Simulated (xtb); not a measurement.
Here is a job for xtb.
```
$ xtb mol.xyz --gfn 0 --gbsa water --json

# file mol.xyz
12

N      1.80389178     0.38626777    -0.22442841
C      0.55694421     0.17700189     0.49221348
C     -0.55492179    -0.18446869    -0.49175578
N     -1.75934788    -0.55072401     0.23450925
H      2.55231782     0.59994733     0.42532920
H      1.71475544     1.17096056    -0.86238442
H      0.23886758     1.05364064     1.08495630
H      0.69696335    -0.65910161     1.18080159
H     -0.23414157    -1.04963774    -1.07605929
H     -0.70278446     0.65914184    -1.18994644
H     -2.49325710    -0.81799969    -0.41196303
H     -2.09666295     0.23904307     0.77595401
```

### Question
Predict the total energy from GFN0-xTB with GBSA(water) run with xtb.

### Answer
-14.5431 Eh

### Question
Predict the HOMO-LUMO gap from GFN0-xTB with GBSA(water).

### Answer
6.94 eV

### Question
What partial charges in atom order does GFN0-xTB with GBSA(water) give?

### Answer
N1 -1.49, C2 0.25, C3 0.25, N4 -1.49, H5 0.54, H6 0.52, H7 0.05, H8 0.12, H9 0.12, H10 0.05, H11 0.54, H12 0.52

The nitrogen charges are unphysically large for a neutral amine: this combination of model and solvation overpolarises the molecule, so they shouldn't be read as its real charge distribution.
